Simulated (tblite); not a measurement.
Compound: C5H10F2O2.
SMILES with atom numbers: `[CH3:1][CH2:2][O:3][CH2:4][O:5][C:6]([CH3:7])([F:8])[F:9]` (hydrogens: H10, H11, H12 on C1; H13, H14 on C2; H15, H16 on C4; H17, H18, H19 on C7)

Computed with GFN2-xTB (tblite), gas phase: L-BFGS steps from a force-field or distance-geometry start until the largest atomic force falls under 0.01 eV/Å.

Step 15: E = -909.4900 eV
```
atom  x, y, z in Å  |  force x, y, z in eV/Å
C1      3.3068    0.6775    0.0987   -0.014  -0.013  -0.006
C2      1.8896    0.1908    0.3456   -0.017   0.002  -0.004
O3      1.3797   -0.3431   -0.8750   -0.022  -0.016   0.023
C4      0.1599   -0.9405   -0.7694   -0.006  -0.017   0.010
O5     -0.8652    0.0609   -0.5669   -0.027   0.007   0.005
C6     -2.1120   -0.4052   -0.4266   -0.016  -0.009   0.004
C7     -3.1380    0.6987   -0.2860    0.032   0.009  -0.001
F8     -2.4568   -1.2226   -1.4749    0.005  -0.034  -0.023
F9     -2.1983   -1.2531    0.6554    0.016  -0.041   0.025
H10     3.3082    1.4270   -0.6875   -0.010   0.005   0.021
H11     3.7092    1.1093    1.0111    0.014  -0.009  -0.027
H12     3.9323   -0.1522   -0.2174    0.019   0.005   0.013
H13     1.8768   -0.5971    1.1141    0.002   0.024  -0.004
H14     1.2518    1.0169    0.6823   -0.016  -0.009  -0.012
H15    -0.0356   -1.4621   -1.7150    0.018   0.033   0.026
H16     0.1087   -1.6513    0.0770    0.009   0.023  -0.039
H17    -3.1100    1.3181   -1.1767   -0.023  -0.012  -0.007
H18    -2.9002    1.2996    0.5857    0.005  -0.015   0.014
H19    -4.1167    0.2375   -0.1710    0.030   0.069  -0.016
```

Step 16: E = -909.4905 eV
```
atom  x, y, z in Å  |  force x, y, z in eV/Å
C1      3.3055    0.6772    0.0985   -0.008  -0.007  -0.004
C2      1.8877    0.1918    0.3464    0.000   0.011   0.006
O3      1.3783   -0.3407   -0.8753   -0.013  -0.006   0.051
C4      0.1597   -0.9404   -0.7697    0.003  -0.034   0.007
O5     -0.8665    0.0594   -0.5672   -0.011  -0.009   0.009
C6     -2.1128   -0.4071   -0.4265   -0.020  -0.004   0.002
C7     -3.1363    0.6996   -0.2860    0.022   0.001  -0.001
F8     -2.4580   -1.2250   -1.4744    0.002  -0.024  -0.023
F9     -2.1985   -1.2555    0.6551    0.011  -0.033   0.028
H10     3.3066    1.4272   -0.6872   -0.009  -0.003   0.015
H11     3.7112    1.1096    1.0092    0.004  -0.013  -0.018
H12     3.9304   -0.1534   -0.2174    0.011   0.010   0.008
H13     1.8759   -0.5965    1.1154   -0.006   0.034  -0.024
H14     1.2507    1.0188    0.6848   -0.006  -0.028  -0.024
H15    -0.0333   -1.4622   -1.7155    0.007   0.033   0.022
H16     0.1125   -1.6535    0.0758   -0.007   0.043  -0.046
H17    -3.1085    1.3177   -1.1778   -0.009  -0.008   0.005
H18    -2.8976    1.2991    0.5868    0.010  -0.013  -0.001
H19    -4.1168    0.2431   -0.1713    0.020   0.050  -0.010
```

**Question.** Estimate the geometry and energy of step 17. (The exact step hangs on the optimiser's Hessian estimate; all steps are aligned on step 16, rigid shifts and turns removed.)

**Answer.** E = -909.4910 eV, largest force 0.052 eV/Å
```
atom  x, y, z in Å  |  force x, y, z in eV/Å
C1      3.3043    0.6768    0.0983    0.000   0.001  -0.002
C2      1.8861    0.1928    0.3471    0.014   0.014   0.011
O3      1.3770   -0.3389   -0.8749    0.000   0.003   0.050
C4      0.1597   -0.9405   -0.7698    0.007  -0.026   0.003
O5     -0.8679    0.0579   -0.5673    0.003  -0.020   0.011
C6     -2.1138   -0.4091   -0.4264   -0.014  -0.008   0.001
C7     -3.1345    0.7003   -0.2860    0.009  -0.006  -0.001
F8     -2.4589   -1.2274   -1.4745    0.000  -0.012  -0.011
F9     -2.1984   -1.2580    0.6553    0.003  -0.019   0.017
H10     3.3052    1.4273   -0.6867   -0.007  -0.005   0.004
H11     3.7130    1.1096    1.0073   -0.005  -0.014  -0.005
H12     3.9290   -0.1541   -0.2173    0.004   0.011   0.001
H13     1.8750   -0.5954    1.1162   -0.011   0.030  -0.025
H14     1.2497    1.0199    0.6864   -0.004  -0.030  -0.028
H15    -0.0313   -1.4617   -1.7157   -0.003   0.025   0.006
H16     0.1155   -1.6547    0.0741   -0.023   0.037  -0.028
H17    -3.1074    1.3173   -1.1786    0.008  -0.001   0.011
H18    -2.8953    1.2984    0.5876    0.018  -0.008  -0.011
H19    -4.1166    0.2488   -0.1717    0.001   0.027  -0.003
```

The energy changes by -0.0004 eV. The first-order estimate −F·Δx gives -0.0006 eV and the mean of the old and new forces, exact on a quadratic surface, -0.0005 eV. The step makes an angle of 66° with the force vector and moves no atom by more than 0.006 Å.

The cost below is that of the whole relaxation. Time: 0.54 s of wall time. Hardware: an Arm Neoverse N1 with one thread (shared host).
